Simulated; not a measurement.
Task: These are the eigenvalues of the occupied orbitals of an atom or ion with whole-number occupations (eV). Calculated with a radial shooting solver on a logarithmic mesh with Libxc functionals: Dirac Kohn-Sham, LDA (Slater exchange, Perdew-Wang correlation), spin-unpolarised, spherical densities, point nucleus.

1s1/2: -106818.1
2s1/2: -19705.20
2p1/2: -18982.12
2p3/2: -15734.07
3s1/2: -4917.607
3p1/2: -4589.365
3p3/2: -3847.796
3d3/2: -3321.201
3d5/2: -3168.176
4s1/2: -1226.040
4p1/2: -1079.909
4p3/2: -889.6791
4d3/2: -654.9380
4d5/2: -619.6846
4f5/2: -311.7343
4f7/2: -302.8541
5s1/2: -268.8105
5p1/2: -213.7112
5p3/2: -170.7411
5d3/2: -90.5929
5d5/2: -84.3875
6s1/2: -47.6648
6p1/2: -32.2808
6p3/2: -25.3677
7s1/2: -9.4562

Which element is it, and in what charge state? The configuration may be excited. Open shells, if any, fill j = l - 1/2 first.

Result: Z = 89, actinium, charge +1: Ac+ in [Rn] 7s2. The list shows which subshells hold electrons but not how many an open one holds; the 1s level, -3925.5 hartree, gives Z - s = 88.6 by -(Z - s)^2/2, which with screening and relativity narrows Z to a few neighbours, and the depths of the outer levels then fix element, charge and occupations together.

The calculation behind this took 0.25 s of wall time on one thread (processor not recorded).
